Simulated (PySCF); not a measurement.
# One change to the structure, seen by NMR

Starting compound: `[C@]12(F)CC[C@](F)(C1)C2`, C6H8F2.

¹H NMR (400 MHz, computed): δ 2.12 (m, 2H), 1.97 (m, 4H), 1.84 (m, 2H). ¹³C{¹H} NMR (computed): δ 90.4 (C), 49.7 (CH2), 35.6 (CH2).

- PBE0/pcSseg-1 with gauge-including orbitals
- couplings computed with B3LYP/pcJ-1 (spin–dipole term left out of most H,H and C,H couplings)
- structure optimised with GFN2-xTB
- program: PySCF
- gas phase, one averaged value for each set of equivalent atoms, no relativistic terms, one computed conformer

Scale: ¹H and ¹³C against TMS (reference shieldings calculated alike). Multiplet labels drop J under 1 Hz and among equivalent protons, and merge close values. Unscaled 3J(H,H) run several per cent high. Splittings of carbon signals by F and P are missing where no couplings were computed. Where no couplings were computed, multiplicities follow the n + 1 count of equivalent neighbours, and m marks all less simple cases (inequivalent or close neighbours, rings, F or P nearby). One-bond C–F couplings are unscaled and too large by tens of Hz. Shifts are as computed. Against solution values, carbons near 30 ppm lie about +3 ppm off and those near 130 ppm about +5 ppm. Of 1309 compounds with measured shifts, 239 miss one by over three times the rms of a fit or turn the order of signals round; such compounds aren't used in these exercises.

Task: What are the spectra after this edit: C-C bond made double, giving `F[C@]12C=C[C@](F)(C1)C2`?

Result: ¹H NMR (400 MHz, computed): δ 6.93 (dd, J = 4.5, 3.3 Hz, 2H), 3.26 (m, 2H), 2.95 (m, 2H). ¹³C{¹H} NMR (computed): δ 149.2 (CH, m), 91.0 (C, m), 79.2 (CH2, t, J = 16.8 Hz).

Task: What are the spectra after this edit: H on C replaced by F, giving `F[C@H]1[C@@]2(F)CC[C@]1(F)C2`?

Result: ¹H NMR (400 MHz, computed): δ 4.73 (m, 1H), 2.40 (m, 2H), 1.94 (m, 2H), 1.75 (m, 1H), 1.61 (m, 1H). ¹³C{¹H} NMR (computed): δ 95.4 (CH), 93.3 (C), 38.4 (CH2), 31.0 (CH2).

Wall times: PBE0/pcSseg-1 NMR shielding (3 runs, 14 to 16 atoms), 16 to 25 s each; B3LYP/pcJ-1 indirect spin-spin coupling (14 atoms), 61 s. They ran on one thread of Arm Neoverse V2. The times give a sense of scale, and aren't a controlled comparison. The hosts were shared with other jobs.
